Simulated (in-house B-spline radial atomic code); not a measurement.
**LDA VWN5 excitations of Rf V (Rf4+)**

Method: LDA VWN5. Computed with an all-electron radial atomic-structure program (B-spline basis): linear response of the closed shell [Rn] 5f14 with the functional's adiabatic kernel; scalar-relativistic (spin-free one-electron X2C), finite nucleus, no spin-orbit coupling, no double excitations, S, P, D and F terms only; shells from n = 4 respond. Only terms of natural parity with L up to 3 were computed.

Spin-orbit coupling is strong here, so these LS terms don't match observed levels.

Command:
```bash
python run_td.py task.json out
```
Settings (radii: box in bohr, nucleus in fm):
```
Z                        104
electrons                100
configuration            [Rn] 5f14
hamiltonian              x2c
method                   lda,vwn
box_radius               19.1
rms_radius               5.95324
intervals                70
```

Run time, properties included: 11 s on 1 thread of Arm Neoverse N1, on a shared host.

The lowest states, in the order of their Tamm-Dancoff energies; the method's threshold (minus the highest occupied level) is 56.22 eV. Labels give the largest channel, * marks a mixed state, and oscillator strengths are full-response dipole values. Semilocal kernels can invert the small singlet-triplet splittings of Rydberg terms. Energies in eV:

| state | full response | Tamm-Dancoff | oscillator strength |
| --- | --- | --- | --- |
| 5f → 6d 3P | 19.458 | 19.489 | - |
| 5f → 6d 3F | 19.793 | 19.803 | - |
| 5f → 7s 3F | 20.138 | 20.140 | - |
| 5f → 7s 1F | 20.285 | 20.289 | - |
| 5f → 6d 1F | 20.379 | 20.399 | - |
| 5f → 6d 1P | 21.813 | 22.150 | 0.352 |
| 5f → 7p 3D | 30.16 | 30.16 | - |
| 5f → 7p 1D | ? | ? | - |
| 6p → 6d 3P | 35.04 | 35.09 | - |
| 6p → 6d 3F | 35.55 | 35.57 | - |
| 6p → 7s 3P | 36.27 | 36.27 | - |
| 6p → 7s 1P | ? | ? | ? |
| 6p → 6d 1F | 36.93 | 36.98 | - |
| 5f → 8s 3F | 38.96 | 38.96 | - |
| 5f → 8s 1F | 39.00 | 39.00 | - |

(1) Where does 6p → 7s 1P lie?

(2) Where does 5f → 7p 1D lie?

(3) How large is the singlet-triplet splitting of 5f → 7s (F terms) in Tamm-Dancoff?

(4) What polarisabilities and dispersion coefficient does the method give?

Answers

(1) At 36.62 eV in full response, 36.65 eV in Tamm-Dancoff, oscillator strength 0.303.

(2) At 30.46 eV in full response, 30.48 eV in Tamm-Dancoff.

(3) 0.149 eV, from the unrounded values.

(4) Dipole 4.482 bohr³, quadrupole 7.32 bohr⁵, C6 28.61 hartree·bohr⁶ for two such species.
